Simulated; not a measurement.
Ionisation ladder of cerium, from Ce XXIII to Ce XLIV. Each ion is in the ground configuration listed by NIST, and IE = E(next ion) - E(this ion). Calculated with a radial shooting solver on a logarithmic mesh with Libxc functionals: scalar-relativistic Kohn-Sham, PBE, spin-polarised, spherical densities, finite nucleus; open shells are filled with parallel spins first (spin-orbit coupling, left out, can overturn this in heavy ions); Fermi nuclear charge, rms radius 4.8771 fm.

| species | configuration | E (hartree) | IE, Delta-SCF (eV) | -e(HOMO) (eV) | HOMO | <r> HOMO (bohr) | IE, NIST (eV) | kind | error (eV) |
|---|---|---|---|---|---|---|---|---|---|
| Ce XXIII | [Kr] | -8652.5305 | 757.48 | 739.83 | 4p | 0.608 | 749 | theory | +8.5 |
| Ce XXIV | [Ar] 3d10 4s2 4p5 | -8624.6937 | 793.35 | 775.75 | 4p down | 0.603 | 785 | theory | +8.3 |
| Ce XXV | [Ar] 3d10 4s2 4p4 | -8595.5387 | 828.98 | 811.54 | 4p down | 0.597 | 824 | theory | +5.0 |
| Ce XXVI | [Ar] 3d10 4s2 4p3 | -8565.0743 | 875.68 | 857.32 | 4p up | 0.592 | 862 | theory | +13.7 |
| Ce XXVII | [Ar] 3d10 4s2 4p2 | -8532.8936 | 912.97 | 894.68 | 4p up | 0.587 | 924 | theory | -11.0 |
| Ce XXVIII | [Ar] 3d10 4s2 4p1 | -8499.3425 | 949.95 | 931.86 | 4p up | 0.582 | 965 | theory | -15.1 |
| Ce XXIX | [Ar] 3d10 4s2 | -8464.4325 | 1066.5 | 1048.0 | 4s | 0.564 | 1060 | theory | +6.5 |
| Ce XXX | [Ar] 3d10 4s1 | -8425.2380 | 1109.1 | 1090.3 | 4s up | 0.560 | 1103.5 | semi-emp. | +5.6 |
| Ce XXXI | [Ar] 3d10 | -8384.4791 | 1915.9 | 1872.4 | 3d | 0.245 | 1908 | theory | +7.9 |
| Ce XXXII | [Ar] 3d9 | -8314.0719 | 2005.0 | 1961.0 | 3d down | 0.243 | 1994 | theory | +11.0 |
| Ce XXXIII | [Ar] 3d8 | -8240.3899 | 2095.3 | 2050.7 | 3d down | 0.240 | 2087 | theory | +8.3 |
| Ce XXXIV | [Ar] 3d7 | -8163.3904 | 2186.6 | 2141.5 | 3d down | 0.238 | 2185 | theory | +1.6 |
| Ce XXXV | [Ar] 3d6 | -8083.0351 | 2278.8 | 2233.3 | 3d down | 0.235 | 2280 | theory | -1.2 |
| Ce XXXVI | [Ar] 3d5 | -7999.2915 | 2399.3 | 2351.9 | 3d up | 0.232 | 2378 | theory | +21.3 |
| Ce XXXVII | [Ar] 3d4 | -7911.1190 | 2496.5 | 2448.5 | 3d up | 0.230 | 2500 | theory | -3.5 |
| Ce XXXVIII | [Ar] 3d3 | -7819.3748 | 2594.8 | 2546.3 | 3d up | 0.227 | 2600 | theory | -5.2 |
| Ce XXXIX | [Ar] 3d2 | -7724.0187 | 2694.0 | 2645.1 | 3d up | 0.225 | 2706 | theory | -12.0 |
| Ce XL | [Ar] 3d1 | -7625.0150 | 2794.1 | 2744.8 | 3d up | 0.223 | 2806 | theory | -11.9 |
| Ce XLI | [Ar] | -7522.3341 | 3124.8 | 3081.7 | 3p | 0.250 | 3087 | theory | +37.8 |
| Ce XLII | [Ne] 3s2 3p5 | -7407.5008 | 3213.1 | 3170.3 | 3p down | 0.248 | 3176 | theory | +37.1 |
| Ce XLIII | [Ne] 3s2 3p4 | -7289.4209 | 3300.2 | 3258.2 | 3p down | 0.247 | 3274 | theory | +26.2 |
| Ce XLIV | [Ne] 3s2 3p3 | -7168.1391 | 3416.1 | 3371.5 | 3p up | 0.245 | 3366 | theory | +50.1 |

Reference values: NIST Atomic Spectra Database (exp. = measured, semi-emp. = semi-empirical, theory = theoretical value adopted there). The ionisation energy per charge of the ion left behind rises most, in proportion, at Ce XXXI ([Ar] 3d10), from 36.970 to 61.802 eV. Open shells are spherical and high-spin; term and fine-structure splittings are not resolved. Spin-orbit splitting is averaged out at the scalar-relativistic level.

Timing: 23 timed runs behind this took 0.09 to 0.16 s of wall time each (median 0.12 s), on one thread (processor not recorded).
